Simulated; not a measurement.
All-electron atom: Am24+ in [Xe] 4f14 5d3 (the NIST ground configuration).

Method: Dirac Kohn-Sham, PBE, spin-unpolarised, spherical densities, finite nucleus; open shells fill j = l - 1/2 first; Fermi nuclear charge, rms radius 5.9048 fm; computed with a radial shooting solver on a logarithmic mesh with Libxc functionals.

Energy parts (eV):
total: -823981.59
kinetic: 1027069.06
electron-nucleus: -2100422.55
Hartree: 262559.92
exchange-correlation: -13188.03

Orbitals (lengths in bohr, moments of r in powers of bohr):
| orbital | occ. | eigenvalue (eV) | <r> | small-component weight |
|---|---|---|---|---|
| 1s1/2 | 2 | -125675.2 | 0.01302 | 1.37e-01 |
| 2s1/2 | 2 | -24245.63 | 0.05379 | 3.26e-02 |
| 2p1/2 | 2 | -23455.58 | 0.04333 | 3.28e-02 |
| 2p3/2 | 4 | -18960.91 | 0.05397 | 2.73e-02 |
| 3s1/2 | 2 | -6619.250 | 0.1402 | 1.12e-02 |
| 3p1/2 | 2 | -6253.219 | 0.1313 | 1.12e-02 |
| 3p3/2 | 4 | -5207.311 | 0.1504 | 9.62e-03 |
| 3d3/2 | 4 | -4624.155 | 0.1294 | 9.51e-03 |
| 3d5/2 | 6 | -4415.588 | 0.1350 | 9.12e-03 |
| 4s1/2 | 2 | -2138.756 | 0.3028 | 4.16e-03 |
| 4p1/2 | 2 | -1970.679 | 0.3002 | 4.07e-03 |
| 4p3/2 | 4 | -1690.874 | 0.3367 | 3.46e-03 |
| 4d3/2 | 4 | -1422.470 | 0.3313 | 3.25e-03 |
| 4d5/2 | 6 | -1371.155 | 0.3420 | 3.11e-03 |
| 4f5/2 | 6 | -1018.396 | 0.3257 | 2.78e-03 |
| 4f7/2 | 8 | -1004.437 | 0.3308 | 2.72e-03 |
| 5s1/2 | 2 | -890.7404 | 0.6015 | 1.52e-03 |
| 5p1/2 | 2 | -820.5635 | 0.6162 | 1.44e-03 |
| 5p3/2 | 4 | -741.0871 | 0.6765 | 1.26e-03 |
| 5d3/2 | 3 | -632.4960 | 0.7132 | 1.12e-03 |
| 5d5/2 | 0 | -618.5527 | 0.7297 | 1.09e-03 |

The highest occupied level is 5d3/2 at -632.50 eV. For comparison, the ionisation energy in NIST's Atomic Spectra Database is 646 eV (theoretical). In exact Kohn-Sham theory the highest level is minus the ionisation energy; the functional's error, spin-orbit coupling or QED terms that a run lacks, the filling of open shells and the uncertainty of a tabulated value can all part the two.

Beside tabulated values, note that spin-unpolarised runs miss the spin-polarisation part of the exchange energy of open shells.

The run behind this took 0.13 s on one thread (processor not recorded).
